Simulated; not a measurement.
The numbers below are computed, except where a source is named.
The roentgenium ion Rg72+, configuration [Kr] 4d1 5s2 (not the ground configuration). Code: a radial shooting solver on a logarithmic mesh with Libxc functionals. Model: scalar-relativistic Kohn-Sham, r2SCAN, spin-polarised, spherical densities, finite nucleus; open shells are filled with parallel spins first (spin-orbit coupling, left out, can overturn this in heavy ions); meta-GGA in the generalised Kohn-Sham scheme; Fermi nuclear charge, rms radius 6.05 fm (estimated from 0.836 A^(1/3) + 0.57 fm).

Normalised radial functions P(r) = r R(r), r in bohr:

```
   r/bohr * 4d up, o 5s up, + 5p up (the largest magnitude, 2.36, reaches the edge; | marks zero, & curves that meet)
 0.001395                             &    o
 0.001585                             &    o
 0.001802                             *+    o
 0.002031                             *+    o
 0.002309                             *+    o
 0.002624                             *+    o
 0.002958                             *+    o
 0.003362                             *+    o
 0.003821                             * +   o
 0.004309                             * +   o
 0.004897                             * +  o
 0.005566                             *  + o
 0.006275                             *  +o
 0.007132                             *  o+
 0.008106                             * o +
  0.00914                             |&   +
  0.01039                             o*    +
  0.01181                           o |*    +
  0.01331                          o  |*     +
  0.01513                        o    | *     +
   0.0172                       o     |  *    +
  0.01939                      o      |  *    +
  0.02204                     o       |   *    +
  0.02504                     o       |     * +
  0.02846                     o       |      *+
  0.03209                      o      |     +  *
  0.03648                        o    |    +     *
  0.04146                           o | +          *
  0.04674                            +|o            *
  0.05312                         +   |    o          *
  0.06038                      +      |       o        *
  0.06808                   +         |          o      *
  0.07737                  +          |           o    *
  0.08794                  +          |         o    *
  0.09915                    +        |      o   *
   0.1127                        +    | o  *
   0.1281                        o  * |+
   0.1444                  o *        |      +
   0.1641            * o              |           +
   0.1865      *       o              |              +
   0.2103   *              o          |             +
    0.239  *                       o  |       +
   0.2717    *                        +      o
   0.3063        *          +         |               o
   0.3482           +  *              |                     o
   0.3957       +           *         |                       o
   0.4497       +                *    |                   o
   0.5071           +              *  |              o
   0.5763                 +          *|        o
    0.655                      +      *    o
   0.7385                          +  * o
   0.8394                            +*o
    0.954                             &
    1.076                             &
    1.222                             &
```

4d up: eigenvalue -5469.1 eV, 1 radial node at r = 0.124 bohr, <r> = 0.235 bohr, 90 % of the charge inside 0.342 bohr. 5s up: eigenvalue -4020.3 eV, 4 radial nodes at r = 0.0103, 0.0451, 0.116, 0.248 bohr, <r> = 0.370 bohr, 90 % of the charge inside 0.514 bohr. 5p up (empty): eigenvalue -3600.3 eV, 3 radial nodes at r = 0.0453, 0.125, 0.270 bohr, <r> = 0.399 bohr, 90 % of the charge inside 0.556 bohr.

Timing: the run behind this took 0.24 s of wall time on one thread (processor not recorded).
